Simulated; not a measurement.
Vertical ionisation energy (eV) of eight silicon and germanium compounds: PBE beside CAM-B3LYP, computed with an electronic-structure code for isolated molecules in the bases named; differences from unrounded values. The eight are the first of their class met in an unordered collection, after screening for sound electronic states; none was chosen by its value. Functionals give these values as differences of separate SCF runs (ΔSCF), EOM-CCSD as a root; each molecule has one DFT geometry for both levels.

| molecule | basis | CAM-B3LYP | PBE | difference |
|---|---|---|---|---|
| C3H11ClSi2, SMILES CC[Si@H](Cl)[SiH2]C | def2-SVPD | 9.65 | 9.10 | -0.55 |
| FH6NOSi2, SMILES O[SiH2]N[SiH2]F | def2-SVPD | 10.62 | 10.07 | -0.54 |
| C3H5ClOSi, SMILES C=C=C(Cl)[SiH2]O | def2-SVPD | 9.67 | 9.26 | -0.41 |
| CH₆ClNSi₃, SMILES Cl[Si@@H]1[SiH2][SiH2]N=C1 | def2-SVPD | 8.61 | 8.25 | -0.36 |
| C3H5NOSi, SMILES N#CC[SiH2]C=O | def2-TZVPD | 10.01 | 9.41 | -0.60 |
| C₂H₆N₂Si, SMILES C#C[SiH](N)N | def2-TZVPD | 9.75 | 8.96 | -0.79 |
| Ge(H)2(Cl)(OMe) (CH₅ClGeO), SMILES C[O][GeH2][Cl] | def2-SVPD | 10.63 | 10.02 | -0.60 |
| C₃H₄O₂Si, SMILES C=C1OC(=O)[SiH2]1 | def2-SVPD | 9.76 | 9.46 | -0.30 |

PBE lies below CAM-B3LYP in 8 and above it in 0 of the eight; the mean signed difference is -0.52 and the largest -0.79 eV.
